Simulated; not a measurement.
Input (HF/def2-TZVP):

Input:
```yaml
crystal:
  periodic: [false, false, false]
  atoms:
    - {symbol: Nb, position_ang: [-0.00000000, -0.00000000, -0.33977261]}
    - {symbol: F, position_ang: [0.00000000, 0.00000000, 1.54785298]}
basis:
  gaussian:
    orbitals: def2-TZVP
hamiltonian:
  xc: {name: HF}
magnetization: {spin_polarized: true, initial_magnetization: 4}
relax: {f_tol: 0.003, max_steps: 100}
```

End of the output:

```
mean field: 0.13 GiB planned
mean field evaluation 256: about -4241.7680 eV, gradient 4.1e-6 eV
mean field evaluation 288: about -4241.7428 eV, gradient 1.8e-1 eV
mean field evaluation 320: about -4240.9123 eV, gradient 9.9e-1 eV
mean field evaluation 352: about -4241.1766 eV, gradient 1.2e0 eV
mean field evaluation 384: about -4240.6273 eV, gradient 1.3e1 eV
mean field evaluation 416: about -4241.6910 eV, gradient 7.3e-1 eV
mean field evaluation 448: about -4237.6257 eV, gradient 8.5e0 eV
mean field -4241.76801633 eV, -155.8820994264 hartree, gradient 4.4e-6 eV, S^2 6.007007; 8 other end points of the search recorded, 0 dependent functions left out
the calculation of the forces begins
reference -4241.76801633 eV, -155.8820994264 hartree; 13, 9 occupied and 58, 62 virtual orbitals, 600 factors
Total energy: -4241.76801633 eV, -155.8820994264 hartree
Atom 0 at    -0.000000     0.000000    -0.351700 Å, force     0.000000     0.000000    -0.000011 eV/Å
Atom 1 at     0.000000    -0.000000     1.559780 Å, force    -0.000000     0.000000     0.000011 eV/Å
Dipole moment:     0.000000     0.000000    -0.683460 e Å
```

The spin state was set by rule; other spins were not relaxed.
